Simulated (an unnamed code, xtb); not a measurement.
One start relaxed at several levels (xtb for GFN2-xTB, else the unnamed code in def2-TZVP with def2 ECPs; correlated levels with the program's default frozen cores; the unnamed code runs restricted): [LaCl2]+, start shape: linear.

```xyz
3

La     0.0000     0.0000     0.0000
Cl     0.9932     2.1053     2.2160
Cl    -0.9932    -2.1053    -2.2160
```
Charge +1, spin multiplicity 1.

CCSD(T) started from a stationary point reached with B3LYP (VWN5)-D3(BJ)/def2-TZVP with def2 ECPs. The start has about D∞h symmetry, which a relaxation tends to keep; saddle points are then followed down their imaginary modes, and whether a run stops on one can hang on numerical noise. Bonds are judged by distance (1.2 times the sum of covalent radii, 1.32 for bridging hydrogen, 1.5 where pieces are held stiffly; atoms across a flat four-ring of two O, N, S or halogen bridges, and doubly bridged s-block atoms, are not joined).

| level | first stationary point | lowering from it (kcal/mol) | final structure | point group | Cl–La bonds (Å) | lowest mode (cm⁻¹) | rough cost (core-s, shared machine) |
|---|---|---|---|---|---|---|---|
| GFN2-xTB | saddle of order 2, 26i, 26i cm⁻¹ | 8.9 | same bonds, bent, 86° | C2v | 2.570 | 90 | - |
| B3LYP (VWN5)-D3(BJ) | saddle of order 2, 84i, 84i cm⁻¹ | 13.8 | same bonds, bent, 108° | C2v | 2.518 | 78 | 100 |
| CCSD(T) | saddle of order 2, 78i, 78i cm⁻¹ | 11.9 | same bonds, bent, 109° | C2v | 2.519 | 77 | 3000 (from a pre-relaxed start) |

Spin–orbit coupling is left out, which matters for heavy atoms.
CCSD(T): Frozen orbitals beyond the core potentials: 10.
